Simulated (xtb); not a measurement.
Hydroxymethyl radical (CH₂OH), doublet, at a GFN2-xTB geometry.

xtb was given this input:
```
$ xtb mol.xyz --gfn 0 --uhf 1 --grad --json

# file mol.xyz
5

C      0.68555475     0.02506030    -0.03326015
O     -0.67125356    -0.12186477    -0.00544343
H     -1.09819889     0.73923507    -0.05875489
H      1.12820553     0.97457786     0.20251259
H      1.22669342    -0.88925661     0.09935069
```

Task: What is the computed total energy (GFN0-xTB (xtb))?

Result: -6.970460 Ha

Task: What partial charges in atom order does GFN0-xTB give?

Result: C1 -0.10, O2 -0.46, H3 0.30, H4 0.11, H5 0.15
